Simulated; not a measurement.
C2H3FNSi (`C[Si](F)C#N`) radical at its PBE0-D4/def2-TZVP geometry, where that method's forces vanish. Total charge 0; spin multiplicity 2.

| atom | x (Å) | y (Å) | z (Å) |
| --- | --- | --- | --- |
| C1 | -1.085 | -0.261 | -0.387 |
| Si2 | 0.140 | 0.507 | 0.772 |
| F3 | 0.321 | -0.389 | 2.081 |
| C4 | 1.797 | 0.607 | -0.036 |
| N5 | 2.812 | 0.788 | -0.555 |
| H6 | -0.774 | -1.282 | -0.624 |
| H7 | -2.080 | -0.288 | 0.060 |
| H8 | -1.131 | 0.318 | -1.312 |

Q: For each bond, give half the difference of the two atoms' forces along it (eV/Å; positive pushes the atoms apart) under PBE-D4, r2SCAN-D4, B3LYP-D4, ωB97M-V in def2-TZVPP. (Estimate.)

A: the program gave:
```csv
bond,length (Å),PBE-D4,r2SCAN-D4,B3LYP-D4,ωB97M-V
C1–Si2,1.853,0.00,0.00,0.11,0.02
C1–H6,1.094,0.11,0.00,-0.05,-0.07
C1–H7,1.091,0.09,-0.02,-0.06,-0.06
C1–H8,1.092,0.10,-0.02,-0.06,-0.05
Si2–F3,1.597,0.61,0.08,0.20,0.17
Si2–C4,1.846,-0.85,-0.36,-0.04,0.26
C4–N5,1.154,1.57,0.61,0.05,-0.32
```

B3LYP here is the variant with VWN-RPA as its local correlation; programs differ in this.

Wall-clock times of runs on this molecule (8 atoms): PBE-D4/def2-TZVPP single point, 2 s; B3LYP-D4/def2-TZVPP single point, 3.1 s; wB97M-V/def2-TZVPP single point, 8 s; PBE0-D4/def2-TZVP vibrational analysis, 73 s. They ran on 4 threads of Intel Xeon at 2.8 GHz. The hosts were shared, and the program was a development build.
